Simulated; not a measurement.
CH₃GeNO (`N=[C]1[O][GeH2]1`). Charge 0, multiplicity 1.

Cartesian coordinates in Å:
```
N 0.2393 1.5902 -1.1769
C -0.1236 0.6710 -0.4211
O -1.2510 0.3669 0.1672
Ge 0.0689 -0.9448 0.6284
H 1.2108 1.5154 -1.4517
H 0.2699 -0.8969 2.1458
H -0.4143 -2.3017 0.1082
```

Q: List the harmonic frequencies (cm⁻¹, unscaled) at PBE0-D4/def2-TZVP. (An estimate is asked.)

A: Computed: 301, 320, 356, 563, 573, 623, 717, 766, 851, 1041, 1196, 1841, 2160, 2187, 3590.

Q: Is this a minimum?

A: Yes, all 15 modes are real.

Q: Give the ideal-gas thermochemistry at 298.15 K and 1 bar (rigid rotor, harmonic oscillator; point group Cs, symmetry number 1).

A: Zero-point energy 102.2 kJ/mol; H(298) − E = 117.3 kJ/mol; entropy 299.4 J/(mol·K), of which translation 168.3, rotation 105.5, vibration 25.6; G(298) − E = 28.1 kJ/mol.

Q: Rotational constants (cm⁻¹)?

A: 0.5325, 0.1082, 0.0932.

Wall times of runs on this molecule (7 atoms): PBE0-D4/def2-TZVP relaxation, 46 s; PBE0-D4/def2-TZVP vibrational analysis, 1.8 min. They ran on 2 threads of Arm Neoverse V1. The hosts were shared, and the program was a development build.
